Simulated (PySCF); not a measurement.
**Telling isomers of C7H10F2 apart by NMR**

- geometry: GFN2-xTB
- shieldings: GIAO PBE0/pcSseg-1
- run in PySCF
- in vacuum, rapidly exchanging positions averaged, non-relativistic, one conformer

Chemical shifts δ = σref − σ; TMS for ¹H (σref 31.72), ¹³C (σref 186.93), all at this level. Splittings of carbon signals by F and P are missing where no couplings were computed. Where no couplings were computed, multiplicities follow the n + 1 count of equivalent neighbours, and m marks all less simple cases (inequivalent or close neighbours, rings, F or P nearby). Shifts are as computed. Against solution values, carbons near 30 ppm lie about +3 ppm off and those near 130 ppm about +5 ppm. Of 1211 compounds with measured shifts, 218 miss one by over three times the rms of a fit or turn the order of signals round; such compounds aren't used in these exercises.

(1) Tabulate the signals of `F[C@@H]1CCC2(CC2)[C@@H]1F`, `C=CCC/C=C/C(F)F`, `C=C[C@@H](C)C(=C)C(F)F`, `F[C@@H]1[C@H]2CC[C@]1(F)CC2` and their relative energies.

(2) What is the quickest way to tell F[C@@H]1CCC2(CC2)[C@@H]1F from C=CCC/C=C/C(F)F?

(3) What is the quickest way to tell F[C@@H]1CCC2(CC2)[C@@H]1F from C=C[C@@H](C)C(=C)C(F)F?

(4) What is the quickest way to tell C=CCC/C=C/C(F)F from F[C@@H]1[C@H]2CC[C@]1(F)CC2?

Answers

(1) 
| SMILES | carbon types | δC | δH | E rel. (kcal/mol) |
| --- | --- | --- | --- | --- |
| F[C@@H]1CCC2(CC2)[C@@H]1F | 1×C 2×CH 4×CH2 | 101.1, 97.7, 36.4, 32.3, 23.5, 18.1, 13.5 | 5.20 (m, 1H), 4.82 (m, 1H), 2.61 (m, 1H), 2.11 (m, 1H), 1.64 (m, 1H), 1.54 (m, 1H), 1.38 (m, 1H), 0.69 (m, 1H), 0.61 (m, 1H), 0.47 (m, 1H) | 20.7 |
| C=CCC/C=C/C(F)F | 4×CH 3×CH2 | 146.8, 145.0, 133.0, 121.5, 118.9, 38.7, 38.3 | 6.52 (m, 1H), 6.46 (m, 1H), 6.30 (m, 1H), 5.75 (m, 1H), 5.41 (m, 1H), 5.28 (m, 1H), 2.32 (m, 2H), 2.27 (m, 2H) | 31.6 |
| C=C[C@@H](C)C(=C)C(F)F | 1×C 3×CH 2×CH2 1×CH3 | 154.6, 152.1, 123.1, 119.4, 118.0, 45.3, 20.2 | 6.54 (m, 1H), 6.01 (m, 1H), 5.64 (m, 1H), 5.53 (m, 1H), 5.51 (m, 1H), 5.36 (m, 1H), 2.99 (m, 1H), 1.31 (d, 3H) | 31.6 |
| F[C@@H]1[C@H]2CC[C@]1(F)CC2 | 1×C 2×CH 4×CH2 | 104.6, 99.7, 39.5, 32.4, 31.5, 29.6, 25.4 | 4.76 (m, 1H), 2.46 (m, 1H), 2.43 (m, 1H), 1.95 (m, 1H), 1.83 (m, 1H), 1.76 (m, 1H), 1.66 (m, 1H), 1.64 (m, 1H), 1.46 (m, 1H), 1.31 (m, 1H) | 0.0 |

Energies are electronic energies at PBE0/pcSseg-1 on these geometries, without zero-point or thermal terms, each for the one conformer computed, which needn't be the lowest.

(2) Both give the same number of carbon signals, but DEPT or the intensities differ. The first has a three-membered-ring carbon (C) at 23.5 ppm, the second a terminal =CH2 carbon at 121.5 ppm. Their most deshielded carbons lie at 101.1 and 146.8 ppm. In the proton spectra the most deshielded non-exchanging signals are 5.20 (m, 1H) and 6.52 (m, 1H).

(3) Both give the same number of carbon signals, but DEPT or the intensities differ. The first has an sp3 CH2 in a ring at 36.4 ppm, the second a fully substituted alkene carbon (C) at 154.6 ppm. Their most deshielded carbons lie at 101.1 and 154.6 ppm. In the proton spectra the most deshielded non-exchanging signals are 5.20 (m, 1H) and 6.54 (m, 1H).

(4) Both give the same number of carbon signals, but DEPT or the intensities differ. The first has a terminal =CH2 carbon at 121.5 ppm, the second a fully substituted sp3 carbon bonded to F (C) at 104.6 ppm. Their most deshielded carbons lie at 146.8 and 104.6 ppm. In the proton spectra the most deshielded non-exchanging signals are 6.52 (m, 1H) and 4.76 (m, 1H).

Time and hardware: 4 timed runs behind this (PBE0/pcSseg-1 NMR shielding; inputs of 19 atoms) took 62 to 76 s of wall time each, on one thread of Arm Neoverse N1. The hosts were shared with other jobs.
